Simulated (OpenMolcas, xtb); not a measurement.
C2H5FNSi (SMILES C=C[Si](N)F): methods side by side

The species is C2H5FNSi (10 atoms), meant as a doublet with charge 0. As SMILES, `C=C[Si](N)F`. The shape is that of a PBE0-D4/def2-TZVP optimisation. This is one conformer, not always the lowest.

```csv
atom,x (Å),y (Å),z (Å)
C,-0.7383,1.1812,-0.9419
C,-0.6742,-0.1504,-0.9170
Si,0.6660,-1.0766,-0.0462
N,1.1603,-0.1870,1.3167
F,0.0867,-2.5443,0.2863
H,-1.5125,1.7116,-1.4891
H,-0.0139,1.7954,-0.4146
H,-1.4083,-0.7215,-1.4822
H,2.0166,-0.3825,1.8061
H,0.5009,0.3229,1.8849
```

Quantity: the dipole moment, in D. The values are calculated.

```
                               level             kind     program  value (D)   CPU time
                            GFN2-xTB   semi-empirical         xtb       1.87          -
    UHF/6-31G* (spherical functions)     Hartree–Fock  OpenMolcas       2.19       21 s
 USVWN5/6-31G* (spherical functions)              LDA  OpenMolcas       2.14       71 s
  UBLYP/6-31G* (spherical functions)              GGA  OpenMolcas       2.03       99 s
 UM06-L/6-31G* (spherical functions)         meta-GGA  OpenMolcas       2.01       62 s
UM06-2X/6-31G* (spherical functions)  hybrid meta-GGA  OpenMolcas       2.06       62 s
```

The values span 1.87 to 2.19 D. Spin contamination of the reference (⟨S²⟩ at least 0.1 too high) touches UHF/6-31G*. Magnitudes only. CPU times are rough (shared hosts).

Wall-clock times with 10 atoms in the input: OpenMolcas (5 runs), 21 s to 1.7 min each on one thread of AMD EPYC 7R43 (Zen 3). The times give a sense of scale. The machines were shared with other jobs, which can slow a run.
